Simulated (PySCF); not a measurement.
Choosing a molecule for a target property.

Each SMILES stands for a single optimised conformer of the isolated species, non-relativistic unless stated. Electronic properties by PySCF.

The conformers computed, where there is a choice (atom-mapped SMILES and torsion angles):
- `[CH3:1][C:2](=[S:3])[CH:4]=[C:5]1[CH:6]=[CH:7]1`: C1–C2–C4–C5 180°
- `[O:1]=[S:2]=[N:3][c:4]1[cH:5][cH:6][cH:7][cH:8][cH:9]1`: S2–N3–C4–C5 179°
- `[O:1]=[CH:2][C:3](=[O:4])[C:5]([F:6])=[C:7]([F:8])[F:9]`: O1–C2–C3–O4 180°, C2–C3–C5–F6 0°

The conformers of `O=C[C@H]1COC[SiH2]1` aren't listed.

**Question.** Wanted: dipole moment between 1.5 D and 2.4 D (B3LYP/def2-SVPD) and static isotropic polarisability below 80 au (B3LYP/def2-SVPD), at GFN2-xTB geometries. Which candidate meets both?
A. `CC(=S)C=C1C=C1`
B. `C1=CNN=C1`
C. `C(F)(F)=C(C(C=O)=O)F`
D. `O=S=NC1=CC=CC=C1`

**Answer.** B. Computed values:
```
             species  dipole moment  static isotropic polarisability
C(F)(F)=C(C(C=O)=O)F         0.72 D                          59.0 au
           C1=CNN=C1         2.27 D                          46.3 au
    O=S=NC1=CC=CC=C1         2.62 D                         109.0 au
      CC(=S)C=C1C=C1         4.83 D                          97.0 au
```

**Question.** Wanted: HOMO energy between -10 eV and -7.1 eV (B3LYP/def2-SVPD) and lowest singlet excitation above 4 eV (TDDFT B3LYP/def2-SVPD), at GFN2-xTB geometries. Which candidate meets both?
A. `CC(=S)C=C1C=C1`
B. `O=S=Nc1ccccc1`
C. `C[C+]1OC[C@H](F)O1`
D. `O=C[C@H]1COC[SiH2]1`

**Answer.** D. Computed values:
```
            species  HOMO energy  lowest singlet excitation
 C[C+]1OC[C@H](F)O1    -15.36 eV                    6.80 eV
O=C[C@H]1COC[SiH2]1     -7.15 eV                    4.26 eV
      O=S=Nc1ccccc1     -7.02 eV                    3.63 eV
     CC(=S)C=C1C=C1     -5.43 eV                    2.43 eV
```

**Question.** Wanted: lowest triplet excitation (Tamm–Dancoff) between 2.2 eV and 5 eV (TDA B3LYP/def2-SVPD) and electronic spatial extent ⟨r²⟩ about the centre of nuclear charge above 800 bohr² (B3LYP/def2-SVPD), at GFN2-xTB geometries. Which candidate meets both?
A. `O=S=Nc1ccccc1`
B. `c1cn[nH]c1`
C. `CC(=S)C=C1C=C1`
D. `C[C+]1OC[C@H](F)O1`

**Answer.** A. Computed values:
```csv
species,lowest triplet excitation (Tamm–Dancoff),electronic spatial extent ⟨r²⟩ about the centre of nuclear charge
CC(=S)C=C1C=C1,2.10 eV,999 bohr²
O=S=Nc1ccccc1,2.25 eV,1489 bohr²
c1cn[nH]c1,4.76 eV,284 bohr²
C[C+]1OC[C@H](F)O1,5.95 eV,668 bohr²
```

Cost: 6 timed runs behind this (TDDFT B3LYP/def2-SVPD; inputs of 9 to 15 atoms) took 6.7 to 46 s of wall time each (median 22 s), on one thread of Intel Xeon 6975P-C (where recorded). Some hosts were shared, so the times are rough.
